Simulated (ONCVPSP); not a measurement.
# Cutoff test, protactinium, ONCV

```
Element                 : Pa
Generator               : ONCVPSP 4.0.1
Type                    : optimised norm-conserving Vanderbilt (ONCV)
Functional              : PBE
Relativity              : scalar-relativistic
Frozen core             : [Xe] 4f14 5d10
Valence charge          : 13
Reference configuration : 5f2 6s2 6p6 6d1.5 7s1.5
Partial waves           : 6s+7s: rc 2.90 bohr, ncon 4, nbas 8, qcut 4.9 1/bohr, 2 projectors; 6p: rc 2.70 bohr, ncon 3, nbas 8, qcut 4.1 1/bohr, 1 projector; 6d: rc 2.75 bohr, ncon 4, nbas 9, qcut 3.2 1/bohr, 1 projector; 5f: rc 1.80 bohr, ncon 5, nbas 10, qcut 7.8 1/bohr, 2 projectors, debl 3.4 Ha
Local potential         : polynomial inside 1.15 bohr (lpopt 5, dvloc0 4 Ha)
Core correction         : none
```

Task: For each optimised wave give the share of its norm inside rc, the residual kinetic energy above qcut (Ha) and the cutoffs (Ha) for errors of 10, 1, 0.1 and 0.01 mHa per electron.

Result:

| wave | norm inside rc | residual KE | 10 mHa | 1 mHa | 0.1 mHa | 0.01 mHa |
| --- | --- | --- | --- | --- | --- | --- |
| 6s | 0.990 | 4.6e-08 | 2.6 | 6.4 | 8.3 | 9.6 |
| 7s | 0.168 | 3.6e-07 | 2.2 | 6.6 | 8.7 | 10.3 |
| 6p | 0.901 | 4.6e-06 | 3.4 | 4.5 | 5.3 | 6.4 |
| 6d | 0.390 | 1.5e-04 | 3.1 | 4.2 | 5.5 | 9.8 |
| 5f | 0.685 | 1.1e-03 | 25.5 | 31.3 | 114.5 | 133.2 |
| f projector 2 | 0.175 | 7.4e-03 | 29.7 | 66.8 | 148.0 | 163.9 |

The occupied waves need 31 Ha and 115 Ha for 1 and 0.1 mHa. Note: ghosts flagged at negative energy: s at -138.3 eV, p at -56.6 eV; GHOST(+) flagged for d at 12.3 eV. A true bound ghost makes a file unfit for plane-wave use.

The ONCVPSP run behind this needed 5.6 s (wall time) on one thread (processor not recorded).
